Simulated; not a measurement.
Harmonic frequencies (cm⁻¹) at PBE0-D4/def2-TZVP from the program: 316, 363, 449, 570, 770, 888, 949, 1185, 1213, 1487, 3039, 3290.

(1) Which molecule is it?
A. `C1=[CH][Zn][O]1`
B. `[OH][Ga]([SH])[SiH2]F`
C. `BrB1CC1Br`
D. `B1CCN1`

Answers

(1) A.

Wall times of runs on species here: PBE0-D4/def2-TZVP vibrational analysis (4 runs), 79 s to 2.2 min each. They ran on 2 to 4 threads of AMD EPYC 9B14 or Arm Neoverse V1 (where recorded). Some shared hosts; development build.
